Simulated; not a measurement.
Results at the PBE0-D4/def2-TZVP geometry: LUMO energy (PBE0/def2-TZVPP) 0.19 eV; HOMO energy (B3LYP/def2-TZVPP) -7.16 eV; HOMO–LUMO gap (PBE0/def2-TZVPP) 7.56 eV.

Q: Which molecule gave them?
A. `C=[CH][GeH2][CH2]F`
B. `CBCSC`
C. `C/[C]([GeH3])=C\F`
D. `[F][GeH]1[CH2]C[CH2]1`

A: C. The others give `CBCSC`: -0.82, -6.00, 5.40; `C=[CH][GeH2][CH2]F`: -0.40, -7.62, 7.43; `[F][GeH]1[CH2]C[CH2]1`: 0.51, -7.81, 8.53.

B3LYP here is the variant with VWN-RPA as its local correlation; programs differ in this.

Wall time of a run on species here: PBE0-D4/def2-TZVP vibrational analysis, 3.9 min. It ran on 4 threads (processor not recorded). Development build of the program.
